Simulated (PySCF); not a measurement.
Identify the unknown among the candidates.

All candidates are C5H9NO.

- 1H NMR: chemical shifts (computed TMS as zero) by class: 7.44 (1 H), 4.16 (1 H), 3.92 (1 H), 3.70 (1 H), 3.05 (1 H), 2.99 (1 H), 2.54 (1 H), 2.04 (1 H), -0.10 (1 H) ppm [GIAO PBE0/pcSseg-1]
- UV, strongest line: among the 6 lowest singlet transitions: S6 at 7.53 eV (165 nm, f = 0.053) [TDDFT PBE0/def2-SVPD]
- 13C NMR: chemical shifts (computed TMS as zero) by class: 170.1 (1 C), 71.0 (1 C), 67.3 (1 C), 43.6 (1 C), 42.6 (1 C) ppm [GIAO PBE0/pcSseg-1]
- Polarisability: 67.4 au [PBE0/def2-SVPD]
- Dipole: 2.32 D [PBE0/def2-SVPD]
- Rotational structure: rotational constants A, B, C: 5.709, 1.925, 1.631 GHz [GFN2-xTB]
- NMR, other nuclei: isotropic shieldings of nuclei other than C and H, by class: -116 (1 N), 291 (1 O) ppm [GIAO PBE0/pcSseg-1]
- Triplet: lowest triplet excitation (Tamm–Dancoff): 4.56 eV [TDA PBE0/def2-SVPD]
- UV, first state: lowest singlet excitation: 5.43 eV (228 nm, f = 0.002) [TDDFT PBE0/def2-SVPD]

The electronic properties come from PySCF, for the isolated species, density fitting. Levels stand in brackets. Isolated species at its GFN2-xTB geometry (one conformer only). NMR values are class means; diastereotopic atoms form classes of their own.

Task: Which candidate is it?
A. `C/C=C(\C)C(N)=O`
B. `CNC(=O)C1CC1`
C. `OC[C@@H]1CC=NC1`
D. `CN1CCCC1=O`
E. `CC(=O)N1C[C@@H]1C`

Result: C. It is `OC[C@@H]1CC=NC1`. Numbering: `[OH:1][CH2:2][C@@H:3]1[CH2:4][CH:5]=[N:6][CH2:7]1`. Its formula, C5H9NO, gives 2 degrees of unsaturation: 1 ring and 1 π bond in the structure found. 5 carbons fall into 5 classes; from least to most shielded: imine carbon [C5] (170.1 ppm), carbinol carbon (C–OH) [C2] (71.0 ppm), ring sp3 carbon bound to nitrogen [C7] (67.3 ppm), ring CH2 carbon [C4] (43.6 ppm), sp3 CH carbon [C3] (42.6 ppm). Hydrogen classes from least to most shielded: 1 H on an imine carbon, C5 (7.44 ppm), 1 H on an sp3 carbon bound to nitrogen, C7 (4.16 ppm), 1 H on a carbinol carbon (C–OH), C2 (3.92 ppm), 1 H on an sp3 carbon bound to nitrogen, C7 (3.70 ppm), 1 H on a carbinol carbon (C–OH), C2 (3.05 ppm), 1 H on a ring CH2 carbon, C4 (2.99 ppm), 1 H on a ring CH2 carbon, C4 (2.54 ppm), 1 H on an sp3 CH carbon, C3 (2.04 ppm), 1 H on an alcohol oxygen, O1 (-0.10 ppm). The other shieldings belong to: -116 ppm, imine nitrogen [N6]; 291 ppm, alcohol oxygen [O1]. The optimised geometry has point group C1 and is an asymmetric top.

The others, at the same levels:
- `CN1CCCC1=O` fails: its computed 13C shifts are 173.9 (1 C), 51.7 (1 C), 33.3 (1 C), 30.0 (1 C), 21.5 (1 C) ppm, 1H shifts are 3.31 (2 H), 2.93 (3 H), 2.20 (2 H), 1.89 (2 H) ppm and rotational constant A is 3.806 GHz (against 5.709 GHz).
- `CNC(=O)C1CC1` fails: it has 4 carbon classes against 5; its computed 13C shifts are 174.1 (1 C), 26.6 (1 C), 17.4 (1 C), 9.4 (2 C) ppm, 1H shifts are 4.74 (1 H), 3.18 (3 H), 0.99 (2 H), 0.78 (1 H), 0.59 (2 H) ppm and lowest singlet excitation is 5.98 eV (207 nm, f = 0.000) (against 5.43 eV).
- `C/C=C(\C)C(N)=O` fails: its computed 13C shifts are 172.0 (1 C), 142.9 (1 C), 134.9 (1 C), 17.5 (1 C), 14.3 (1 C) ppm, 1H shifts are 6.26 (1 H), 5.12 (1 H), 4.44 (1 H), 2.04 (3 H), 1.91 (3 H) ppm and rotational constant A is 4.527 GHz (against 5.709 GHz).
- `CC(=O)N1C[C@@H]1C` fails: its computed lowest triplet excitation (Tamm–Dancoff) is 4.82 eV (against 4.56 eV), static isotropic polarisability is 70.7 au (against 67.4 au) and rotational constant A is 4.961 GHz (against 5.709 GHz).

Each candidate is one conformer, not necessarily the lowest. The conformers computed, where there is a choice (atom-mapped SMILES and torsion angles):
- `[CH3:1][NH:2][C:3](=[O:4])[CH:5]1[CH2:6][CH2:7]1`: C1–N2–C3–O4 0°, N2–C3–C5–C6 -146°
- `[CH3:1]/[CH:2]=[C:3](\[CH3:4])[C:5]([NH2:6])=[O:7]`: C2–C3–C5–N6 -35°, H–N6–C5–C3 -179°, H–N6–C5–C3 -8°
- `[CH3:1][C:2](=[O:3])[N:4]1[CH2:5][C@@H:6]1[CH3:7]`: C1–C2–N4–C5 -145°

The conformers of `OC[C@@H]1CC=NC1` and `CN1CCCC1=O` aren't listed.

Run times: 8 timed runs behind this (inputs of 16 atoms) took 15 to 80 s of wall time each (median 31 s), on one thread of Arm Neoverse V2 (where recorded). For example: PBE0/pcSseg-1 NMR shielding (4 runs), 15 to 38 s each; TDDFT PBE0/def2-SVPD (3 runs), 25 to 55 s each. This isn't a like-for-like benchmark. Some hosts were shared with other jobs, which can slow a run.
